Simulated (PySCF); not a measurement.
Intended: C₂H₇Al, charge -1, doublet, geometry from GFN2-xTB (such geometries of metal compounds can be far from the true shape) (a state made from the parent by changing its charge; the spin is typed, not shown lowest) (in this run its highest filled SCF level lies above zero, so its values depend strongly on the basis, on diffuse functions most of all), SCAN/6-31G* run with PySCF.

The PySCF input:
```python
from pyscf import gto, scf, dft

mol = gto.Mole()
mol.atom = '''
Al    0.72979096   -0.11447531   -0.08457774
Al    0.72979096   -0.11447531   -0.08457774
C    -0.72047631   -1.52848099    0.40299154
H    -0.32993588   -2.55612122    0.33806958
H    -1.60409967   -1.51079989   -0.25270682
H    -1.11329866   -1.43071967    1.42773765
C    -0.27281966    1.71143823   -0.11954513
H     0.37240532    2.52707988   -0.48175300
H    -0.63344015    2.04226083    0.86761268
H    -1.15679819    1.72654885   -0.77482892
H     0.93766048   -0.40781324   -1.72529904
'''
mol.basis = '6-31g*'
mol.charge = -1
mol.spin = 1
mol.verbose = 4
mol.build()

mf = dft.UKS(mol)
mf.xc = 'scan'
mf.kernel()
```

Output, abridged:

```
Traceback (most recent call last):
  File "input.py", line 21, in <module>
  File "site-packages/pyscf/gto/mole.py", line 2604, in build
  File "site-packages/pyscf/gto/mole.py", line 2392, in nelec
RuntimeError: Electron number 46 and spin 1 are not consistent
Note mol.spin = 2S = Nalpha - Nbeta, not 2S+1
```

Problem. Diagnose this run.

Solution. The line of atom 1 was pasted twice. The program stops before any SCF cycle: `RuntimeError: Electron number 46 and spin 1 are not consistent`. Mend: delete the second copy.
```diff
 mol.atom = '''
-Al    0.72979096   -0.11447531   -0.08457774
-Al    0.72979096   -0.11447531   -0.08457774
-C    -0.72047631   -1.52848099    0.40299154
-H    -0.32993588   -2.55612122    0.33806958
-H    -1.60409967   -1.51079989   -0.25270682
-H    -1.11329866   -1.43071967    1.42773765
-C    -0.27281966    1.71143823   -0.11954513
-H     0.37240532    2.52707988   -0.48175300
-H    -0.63344015    2.04226083    0.86761268
-H    -1.15679819    1.72654885   -0.77482892
-H     0.93766048   -0.40781324   -1.72529904
+    Al    0.729791   -0.114475   -0.084578
+    C    -0.720476   -1.528481    0.402992
+    H    -0.329936   -2.556121    0.338070
+    H    -1.604100   -1.510800   -0.252707
+    H    -1.113299   -1.430720    1.427738
+    C    -0.272820    1.711438   -0.119545
+    H     0.372405    2.527080   -0.481753
+    H    -0.633440    2.042261    0.867613
+    H    -1.156798    1.726549   -0.774829
+    H     0.937660   -0.407813   -1.725299
 '''
```
The mended run converges to -322.77954 Eh.
